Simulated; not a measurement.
Isolated molecules relaxed with PBE0-D4/def2-TZVP; ΔE leaves out vibrations. CCSD(T)/CBS adds triple-zeta CCSD(T) − MP2 to the extrapolated MP2 energy (def2 sets, frozen cores). DFT in def2-TZVPP. Elements past krypton have def2 core potentials. For In outer-core shells are correlated without core-valence functions, which leaves a few kJ/mol of doubt a bond. Each species was taken in one conformer, which may not be the lowest.

Consider the ligand exchange at the In–O bond: `[OH][In]([Cl])[O][SiH3]` + `CNC` → `C[N](C)[In]([OH])[Cl]` + `O[SiH3]`.

`[OH][In]([Cl])[O][SiH3]`:

```xyz
9

O    -0.951   -1.039   -2.109
In    0.789   -0.903   -1.208
Cl    2.693   -1.847   -2.048
O     0.905    0.083    0.490
Si   -0.184    0.882    1.406
H    -1.637   -0.583   -1.612
H    -1.545    0.818    0.787
H    -0.266    0.276    2.761
H     0.196    2.314    1.533
```

`CNC`:

```xyz
10

C    -0.023    0.071   -1.206
N    -0.166    0.684    0.094
C    -0.088   -0.272    1.174
H    -0.031    0.838   -1.983
H    -0.872   -0.594   -1.391
H     0.897   -0.529   -1.321
H     0.540    1.398    0.216
H    -0.941   -0.956    1.117
H    -0.144    0.245    2.135
H     0.828   -0.887    1.164
```

`C[N](C)[In]([OH])[Cl]`:

```xyz
13

C    -0.248   -1.470    0.558
N    -0.282   -0.195   -0.112
C    -1.399   -0.031   -1.005
In    1.086    1.212    0.183
O     2.603    0.959    1.415
Cl    0.922    3.236   -0.951
H    -0.189   -2.300   -0.161
H     0.615   -1.547    1.223
H    -1.152   -1.629    1.166
H    -1.378    0.948   -1.488
H    -2.357   -0.122   -0.472
H    -1.393   -0.794   -1.799
H     3.172    1.732    1.443
```

`O[SiH3]`:

```xyz
6

O    -0.895   -0.903    0.161
Si    0.367    0.146    0.014
H    -1.763   -0.598   -0.106
H     0.568    0.570   -1.399
H     1.561   -0.587    0.494
H     0.162    1.371    0.835
```

```tsv
level	ΔE (kJ/mol)
r2SCAN-D4	29.0
ωB97X-V	29.8
PBE	26.3
r2SCAN	29.9
MP2/def2-TZVPP	21.0
CCSD(T)/def2-TZVPP	26.1
HF/CBS(def2)	47.4
CCSD/CBS(def2)	27.8
```

(1) What does CCSD(T)/CBS give? (Best estimate.)

Largest T1 diagnostic among the species: 0.015.

## Answers

(1) The calculation gave: +25.8 kJ/mol. The listed levels differ from it by 3.2, 4.0, 0.5, 4.1, -4.8, 0.3, 21.6, 2.0 kJ/mol.

The D4 term adds −4.6 kJ/mol with B3LYP and −2.6 kJ/mol with PBE0; it sums over pairs of atoms, weighted by their polarisabilities, and B3LYP, whose exchange is more repulsive, gets the larger term. In def2-TZVPP, CCSD(T) changes the Hartree–Fock value by −19.8 kJ/mol (the triples alone add −2.0 kJ/mol) and MP2 changes it by −24.9 kJ/mol.

B3LYP here is the variant with VWN-RPA as its local correlation; programs differ in this.

CCSD(T)/CBS has its own doubt, a few kJ/mol and more with outer-core shells, so smaller differences from it don't rank the levels.

Wall-clock times of runs on species here (6 to 13 atoms): PBE0-D4/def2-TZVPP single point (4 runs), 1 to 6.5 s each on 2 to 4 threads, plus one NVIDIA H100 GPU for one of the runs; r2SCAN-D4/def2-TZVPP single point (4 runs), 2 to 9.5 s each on 2 to 4 threads, plus one NVIDIA H100 GPU for one of the runs; wB97X-V/def2-TZVPP single point (4 runs), 3 to 15 s each on 2 to 4 threads, plus one NVIDIA H100 GPU for one of the runs; CCSD(T)/def2-TZVPP single point (4 runs), 5 s to 7.1 min each on 2 to 4 threads, plus one NVIDIA H100 GPU for one of the runs; PBE0-D4/def2-TZVP relaxation (4 runs), 6 s to 3.7 min each on 2 to 4 threads, plus one NVIDIA H100 GPU for one of the runs; PBE0-D4/def2-TZVP vibrational analysis (3 runs), 22 s to 4.5 min each on 2 to 4 threads. They ran on AMD EPYC 7R13 or Arm Neoverse N1 (where recorded). Some hosts and some GPUs were shared with other jobs. The program was a development build.
